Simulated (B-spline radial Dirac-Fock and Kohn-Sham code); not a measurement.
## Bk⁵¹⁺: scattering cross sections and density moments

System: Bk⁵¹⁺ in the configuration [Kr] 4d10.

Level of theory: relativistic Hartree-Fock (Dirac-Fock) wave functions, averaged over the configuration; a radial finite-basis atomic code.

| Property | Result |
| --- | --- |
| Sum of ⟨r⟩ | 8.059 bohr |
| Sum of ⟨r²⟩ | 2.144 bohr² |
| Sum of ⟨1/r⟩ | 775.16 per bohr |
| Langevin diamagnetic susceptibility | -1.70 × 10⁻⁶ cm³/mol |
| Lamb shielding (α²/3)Σ⟨1/r⟩ | 13760 ppm |

Coherent scattering is the Thomson cross section weighted by f₀², without anomalous dispersion; incoherent scattering is Klein-Nishina weighted by S. The Lamb formula is the non-relativistic shielding expression. Electron correlation is left out. A dash stands where the photon energy is too low for the impulse approximation behind that column.

```csv
hν (keV),coherent (b),incoherent (b),incoherent per electron (b)
1,1405,–,–
2,1395,–,–
5,1333,–,–
20,738.1,5.782,0.126
30,485.7,8.726,0.190
50,261.7,12.45,0.271
200,29.20,15.65,0.340
500,5.626,12.51,0.272
```

Incoherent scattering overtakes coherent scattering between 200 and 500 keV.

Values without a named source are computed, but for edge energies of neutral atoms, which are taken from tables.
